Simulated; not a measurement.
Results of a calculation; reference values are marked as such.
All-electron atom: Rf7+ in [Rn] 5f9 6f2 (not the ground configuration). Level of theory: scalar-relativistic Kohn-Sham, TASK exchange with Perdew-Wang LDA correlation, spin-polarised, spherical densities, finite nucleus; open shells are filled with parallel spins first (spin-orbit coupling, left out, can overturn this in heavy ions); meta-GGA in the generalised Kohn-Sham scheme; Fermi nuclear charge, rms radius 5.95 fm (estimated from 0.836 A^(1/3) + 0.57 fm) (a radial shooting solver on a logarithmic mesh with Libxc functionals). Some entries of the table are withheld. Estimate them.

orbital  occ.  eigenvalue (eV)  <r> (bohr)  <1/r> (bohr^-1)
1s down     1        -157964.1     0.01124            156.3
1s up       1        -157964.1     0.01124            156.3
2s up       1        -31200.15     0.04713            36.94
2s down     1        -31200.11     0.04713            36.94
2p up       3        -24613.28     0.04578            28.35
2p down     3        -24613.22     0.04578            28.35
3s up       1        -8297.481      0.1222            13.40
3s down     1        -8295.863      0.1222            13.41
3p up       3        -6514.186      0.1296            11.05
3p down     3        -6512.410      0.1295            11.05
3d up       5        -5250.908      0.1188            10.07
3d down     5        -5249.464      0.1188            10.07
4s up       1        -2368.839      0.2615            5.882
4s down     1        -2367.857      0.2616            5.880
4p up       3        -1787.378      0.2876            4.970
4p down     3        -1786.602      0.2876            4.969
4d up       5        -1304.102      0.2969            4.472
4d down     5        -1303.172      0.2968            4.471
4f up       7        -828.1904      0.2849            4.126
4f down     7        -826.5715      0.2848            4.126
5s up       1        -666.1666      0.5254            2.747
5s down     1        -662.1440      0.5243            2.757
5p up       3        -475.9144      0.5974            2.315
5p down     3        -470.7409      0.5963            2.322
5d up       5        -303.8415      0.6772            1.976
5d down     5        -297.9149      0.6769            1.980
6s up       1        -195.2399       1.067            1.274
6s down     1        -191.0981       1.076            1.259
5f up       7        -141.3480      0.8307            1.557
6p up       3              (1)       1.264            1.046
6p down     3              (2)       1.270            1.037
5f down     2        -135.1701      0.8354            1.552
6f up       2         -49.0724       2.348           0.5400

Answer. 
(1) 6p up eigenvalue (eV): -139.8146
(2) 6p down eigenvalue (eV): -136.5766

Run time: the calculation behind this took 0.34 s on one thread (processor not recorded).
